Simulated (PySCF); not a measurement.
## Calculated NMR data

- shielding tensors at PBE0/pcSseg-1 (GIAO)
- GFN2-xTB structure
- code: PySCF 2.14.0 with density-fitted response routines
- averaged over atoms made equivalent by symmetry, fast rotation or ring inversion, isolated molecule, single conformer, non-relativistic Hamiltonian

Chemical shifts δ = σref − σ; TMS for $^{1}$H, $^{13}$C, all at this level. Splittings of carbon signals by F and P are missing where no couplings were computed. Where no couplings were computed, multiplicities follow the n + 1 count of equivalent neighbours, and m marks all less simple cases (inequivalent or close neighbours, rings, F or P nearby). Shifts are as computed. Against solution values, carbons near 30 ppm lie about +3 ppm off and those near 130 ppm about +5 ppm. Of 1211 compounds with measured shifts, 218 miss one by over three times the rms of a fit or turn the order of signals round; such compounds aren't used in these exercises. OH and NH positions are gas-phase values without hydrogen bonding to other molecules.

Compound 1 (C7H13FSi). $^{1}$H NMR (600 MHz, computed): δ 5.92 (m, 1H), 5.38 (m, 1H), 5.13 (m, 1H), 5.12 (m, 1H), 3.97 (m, 1H), 3.88 (m, 1H), 2.52 (m, 1H), 2.48 (m, 1H), 2.42 (m, 1H), 1.39 (m, 1H), 1.33 (m, 1H), 1.33 (m, 1H), 0.73 (m, 1H). $^{13}$C{$^{1}$H} NMR (computed): δ 149.4 (CH), 118.0 (CH2), 91.9 (CH), 40.4 (CH2), 32.7 (CH2), 29.3 (CH), 4.7 (CH2). Structure: `F[C@@H]1C[C@@H](C=C)[SiH2]CC1`.

Compound 2 (C4H9F3N2Si). $^{1}$H NMR (600 MHz, computed): δ 6.37 (m, 1H), 5.59 (s, 1H), 2.18 (s, 3H), 0.35 (br s, 4H). $^{13}$C{$^{1}$H} NMR (computed): δ 169.2, 137.2, 132.3, 25.3. Structure: `C/C(=C/C(F)(F)F)[SiH](N)N`.

Timing: of two timed runs behind this (PBE0/pcSseg-1 NMR shielding; inputs of 19 to 22 atoms), the shorter took 42 s of wall time and the longer 1.7 min, on one thread of Arm Neoverse N1 (where recorded). Some hosts were shared with other jobs, which can slow a run.
